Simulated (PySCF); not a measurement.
**`N#C[C@@H]1CC(=O)C=C([O-])C1`: 4 charge schemes on one density**

Species: C7H6NO2 (charge -1).
Geometry (GFN2-xTB, Å), atoms numbered from 1 in this order:
```
atom  x, y, z in Å
N1    -3.2517   -0.6432    1.1205
C2    -2.1502   -0.3709    0.9463
C3    -0.7752   -0.0459    0.6887
C4    -0.6753    1.0503   -0.3716
C5     0.7972    1.3866   -0.6812
O6     1.0542    2.5397   -1.0650
C7     1.7278    0.3571   -0.5165
C8     1.4484   -0.9502   -0.1090
O9     2.2815   -1.8628    0.0173
C10   -0.0256   -1.2839    0.1967
H11   -0.3172    0.3086    1.6220
H12   -1.1817    1.9646   -0.0490
H13   -1.1535    0.7125   -1.2974
H14    2.7623    0.5931   -0.7311
H15   -0.0549   -2.0876    0.9381
H16   -0.4937   -1.6589   -0.7202
```

Density: PBE0/pcSseg-1 (PySCF); schemes: Mulliken, IAO, Hirshfeld and ESP-fitted. One conformer (not necessarily the lowest) at the GFN2-xTB geometry, without solvent, vibrations or thermal averaging. The pcSseg-1 basis has no diffuse functions, a weakness for an anion.

Task: Give the atomic charges in each scheme.

Result: In e:

```json
{"atom": "N1", "environment": "nitrile nitrogen", "Mulliken": "-0.301", "IAO": "-0.316", "Hirshfeld": "-0.286", "ESP-fitted": "-0.522"}
{"atom": "C2", "environment": "nitrile carbon", "Mulliken": "+0.158", "IAO": "+0.155", "Hirshfeld": "+0.081", "ESP-fitted": "+0.265"}
{"atom": "C3", "environment": "sp3 carbon next to a nitrile", "Mulliken": "-0.396", "IAO": "-0.149", "Hirshfeld": "-0.013", "ESP-fitted": "+0.282"}
{"atom": "C4", "environment": "carbon bonded to 2 C and 2 H", "Mulliken": "-0.141", "IAO": "-0.298", "Hirshfeld": "-0.086", "ESP-fitted": "-0.487"}
{"atom": "C5", "environment": "carbon bonded to 2 C and O", "Mulliken": "+0.222", "IAO": "+0.313", "Hirshfeld": "+0.074", "ESP-fitted": "+0.721"}
{"atom": "O6", "environment": "oxygen bonded to C", "Mulliken": "-0.505", "IAO": "-0.580", "Hirshfeld": "-0.375", "ESP-fitted": "-0.661"}
{"atom": "C7", "environment": "carbon bonded to 2 C and H", "Mulliken": "-0.281", "IAO": "-0.417", "Hirshfeld": "-0.187", "ESP-fitted": "-0.926"}
{"atom": "C8", "environment": "carbon bonded to 2 C and O", "Mulliken": "+0.223", "IAO": "+0.313", "Hirshfeld": "+0.074", "ESP-fitted": "+0.722"}
{"atom": "O9", "environment": "oxygen bonded to C", "Mulliken": "-0.505", "IAO": "-0.580", "Hirshfeld": "-0.375", "ESP-fitted": "-0.663"}
{"atom": "C10", "environment": "carbon bonded to 2 C and 2 H", "Mulliken": "-0.143", "IAO": "-0.298", "Hirshfeld": "-0.086", "ESP-fitted": "-0.468"}
{"atom": "H11", "environment": "methine hydrogen", "Mulliken": "+0.149", "IAO": "+0.164", "Hirshfeld": "+0.049", "ESP-fitted": "+0.028"}
{"atom": "H12", "environment": "methylene hydrogen", "Mulliken": "+0.112", "IAO": "+0.141", "Hirshfeld": "+0.029", "ESP-fitted": "+0.109"}
{"atom": "H13", "environment": "methylene hydrogen", "Mulliken": "+0.122", "IAO": "+0.138", "Hirshfeld": "+0.033", "ESP-fitted": "+0.139"}
{"atom": "H14", "environment": "hydrogen on C7", "Mulliken": "+0.052", "IAO": "+0.135", "Hirshfeld": "+0.007", "ESP-fitted": "+0.226"}
{"atom": "H15", "environment": "methylene hydrogen", "Mulliken": "+0.112", "IAO": "+0.141", "Hirshfeld": "+0.029", "ESP-fitted": "+0.103"}
{"atom": "H16", "environment": "methylene hydrogen", "Mulliken": "+0.122", "IAO": "+0.138", "Hirshfeld": "+0.033", "ESP-fitted": "+0.134"}
```

Mean size of the charges over all atoms: ESP-fitted 0.403 e, IAO 0.267 e, Mulliken 0.222 e, Hirshfeld 0.114 e. Each set sums to the total charge, -1, to within 0.001 e. The Hirshfeld scheme divides the density at each point in proportion to the densities of the neutral, spherically averaged free atoms. The ESP scheme fits charges at the nuclei, held to the total charge, to the electrostatic potential on points at 1.4 to 2.0 times the van der Waals radii.

Lowest charge. The schemes don't all agree: Mulliken O6 and O9 (-0.505); IAO O6 and O9 (-0.580); Hirshfeld O6 and O9 (-0.375); ESP-fitted C7 (-0.926).

Highest charge. The schemes don't all agree: Mulliken C8 (+0.223); IAO C5 and C8 (+0.313); Hirshfeld C2 (+0.081); ESP-fitted C8 (+0.722).

Task: How many electrons does the Mulliken scheme count on C2?

Result: Z − q = 6 − (+0.158) = 5.842.

Task: Sum the charges by element, for elements with more than one atom.

Result: 
| element | atoms | Mulliken | IAO | Hirshfeld | ESP-fitted |
| --- | --- | --- | --- | --- | --- |
| C | 7 | -0.359 | -0.381 | -0.142 | +0.108 |
| O | 2 | -1.011 | -1.160 | -0.750 | -1.325 |
| H | 6 | +0.670 | +0.857 | +0.179 | +0.739 |

Run time: the PBE0/pcSseg-1 NMR shielding run behind this (16 atoms in its input) needed 97 s of wall time on one thread of Intel Xeon at 2.5 GHz, with a peak memory of 0.87 GiB. The host was shared with other jobs.
